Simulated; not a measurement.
Consider the formal exchange of groups at a B–Br bond: `CCB(N)Br` + CH₄ → `CCB(C)N` + HBr.

Gas-phase electronic energies from the program, PBE0-D4/def2-TZVP geometries. CCSD(T)/CBS is the MP2 limit (def2-TZVPP, def2-QZVPP) plus CCSD(T) − MP2 in def2-TZVPP, frozen cores. This one scheme is used for every species. DFT in def2-TZVPP. B3LYP here is the variant with VWN-RPA as its local correlation; programs differ in this. For Br outer-core shells are correlated without core-valence functions, which leaves a few kJ/mol of doubt a bond. Scalar relativity is left out up to krypton. One conformer a species, not always the lowest.

CCSD(T)/CBS gives +22.7 kcal/mol.

Question: Another level gave +21.9 kcal/mol. Which?
A. LDA (SPW92)/def2-TZVPP
B. MP2/def2-TZVPP
C. B3LYP/def2-TZVPP
D. r2SCANh/def2-TZVPP

Answer: C. B3LYP 21.9, r2SCANh 22.9, MP2/def2-TZVPP 24.0, LDA (SPW92) 20.7 kcal/mol.

Largest T1 diagnostic among the species: 0.010.

Leaving LDA and LC-ωPBE aside and taking each functional with its dispersion term where it has one, the values, not all of them listed here, spread over 1.6 kcal/mol, from CAM-B3LYP-D4 to PBE-QIDH. LDA lies −1.2 kcal/mol from PBE without D4. At CCSD(T), def2-SVP lies −0.8 kcal/mol from the extrapolated value and def2-TZVPP −0.5 kcal/mol.

CCSD(T)/CBS has its own doubt, a few kJ/mol and more with outer-core shells, so smaller differences from it don't rank the levels.

Wall-clock times of runs on species here (2 to 15 atoms): PBE0-D4/def2-TZVPP single point (4 runs), 0.25 to 4.1 s each; CCSD(T)/def2-TZVPP single point (4 runs), 0.55 s to 14 min each. They ran on 2 to 4 threads of various AMD EPYC and Arm Neoverse processors (where recorded). Some hosts were shared, so the times are rough. The program was a development build.
